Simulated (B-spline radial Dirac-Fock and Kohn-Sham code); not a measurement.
Method: Dirac-Fock ΔSCF + Breit + QED. Computed with a radial atomic solver. Free atoms and ions in their tabulated ground configurations, energies from the vacuum level.

Q: Order these levels by binding energy, lowest first.
A. Cf⁶⁺ 2s
B. Cs⁷⁺ 1s
C. Pr⁵⁺ 1s
D. Fm⁴⁺ 2p1/2
E. Rf²⁺ 2p1/2
F. Dy⁵⁺ 1s

A: A (26117.6 eV), D (26697.9 eV), E (29998.5 eV), B (36086.0 eV), C (42069.8 eV), F (53865.2 eV).
